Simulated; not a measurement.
The numbers below are computed, except where a source is named.
Species: Sr. Configuration: [Kr] 5s2. Code: a radial shooting solver on a logarithmic mesh with Libxc functionals. Model: Dirac Kohn-Sham, LDA (Slater exchange, Perdew-Wang correlation), spin-unpolarised, spherical densities, point nucleus.

Radial electron density D(r) = 4 pi r^2 rho(r):

| r (bohr) | D(r) (e/bohr) |
|---|---|
| 0.00239 | 2.809 |
| 0.00276 | 3.602 |
| 0.003188 | 4.598 |
| 0.003711 | 5.918 |
| 0.004286 | 7.471 |
| 0.00499 | 9.484 |
| 0.005762 | 11.80 |
| 0.006655 | 14.54 |
| 0.007747 | 17.92 |
| 0.008947 | 21.59 |
| 0.01042 | 25.87 |
| 0.01203 | 30.22 |
| 0.01389 | 34.65 |
| 0.01617 | 39.14 |
| 0.01868 | 42.88 |
| 0.02174 | 45.88 |
| 0.02511 | 47.49 |
| 0.029 | 47.71 |
| 0.03376 | 46.48 |
| 0.03899 | 44.31 |
| 0.04539 | 41.75 |
| 0.05242 | 40.07 |
| 0.06054 | 40.08 |
| 0.07048 | 42.50 |
| 0.0814 | 46.85 |
| 0.09476 | 52.32 |
| 0.1094 | 56.36 |
| 0.1264 | 57.35 |
| 0.1471 | 54.03 |
| 0.1699 | 47.48 |
| 0.1962 | 40.05 |
| 0.2285 | 34.55 |
| 0.2638 | 33.60 |
| 0.3072 | 36.55 |
| 0.3547 | 40.21 |
| 0.4097 | 41.26 |
| 0.4769 | 37.51 |
| 0.5508 | 30.07 |
| 0.6412 | 20.97 |
| 0.7405 | 13.93 |
| 0.8552 | 9.767 |
| 0.9956 | 8.066 |
| 1.15 | 7.620 |
| 1.339 | 7.012 |
| 1.546 | 5.813 |
| 1.785 | 4.228 |
| 2.078 | 2.661 |
| 2.4 | 1.615 |
| 2.794 | 1.019 |
| 3.227 | 0.7737 |
| 3.727 | 0.6522 |
| 4.339 | 0.5302 |
| 5.011 | 0.3887 |
| 5.833 | 0.2370 |
| 6.737 | 0.1233 |
| 7.78 | 0.05258 |
| 9.058 | 0.01683 |
| 10.46 | 0.004456 |
| 12.18 | 0.0008213 |
| 14.06 | 0.0001225 |

D(r) has 3 maxima, at r = 0.0276, 0.122, 0.397 bohr, and minima at 0.0563, 0.254 bohr, inside which lie 2.07, 11.07 electrons.

Cost: the run behind this took 0.13 s of wall time on one thread (processor not recorded).
